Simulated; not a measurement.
A series at Si: from `C[Si](C)(C)F`, ligands are replaced one by one, each step taking up H–F and setting free CH₄; n counts the steps. PBE0-D4/def2-TZVP geometries.

CBS adds triple-zeta CCSD(T) − MP2 to the MP2 limit, frozen cores; atoms without spin–orbit coupling. 

```csv
n,molecule,"atomization energy, CCSD(T)/CBS (kJ/mol)"
0,`C[Si](C)(C)F`,5448.7
1,`C[Si](C)(F)F`,?
2,`C[Si](F)(F)F`,3435.0
3,`F[Si](F)(F)F`,2404.1
```

By hand: fit a straight line y = ȳ + b (n − n̄) to the 3 given rows and predict n = 1.

n̄ = 1.667, ȳ = 3762.60; Σ(n − n̄)(y − ȳ) = -4730.70, Σ(n − n̄)² = 4.667, so b = -1013.65 kJ/mol a step. Prediction: 3762.60 + (-1013.65) × (-0.667) = 4438.7 kJ/mol.

By hand: compare with the computed value, 4444.9 kJ/mol, and give the steps along the whole series.

The line misses by 6.2 kJ/mol (computed minus predicted). Steps: -1003.8, -1009.9, -1030.9 kJ/mol.

The steps differ by up to 27.1 kJ/mol, small against a whole step but well beyond the method's doubt, so the ligands' effects don't simply add. The miss is 0.2 % of the series' range. The energies themselves are unsure by some kJ/mol a bond, though much of that is common to the series.

Wall-clock times of runs on species here (5 to 14 atoms): PBE0-D4/def2-TZVP relaxation (4 runs), 5.5 to 19 s each; PBE0-D4/def2-TZVP vibrational analysis (4 runs), 24 s to 3.1 min each. They ran on 2 to 4 threads of AMD EPYC 7B13 or Arm Neoverse V2 (where recorded). Some hosts were shared, and the program was a development build.
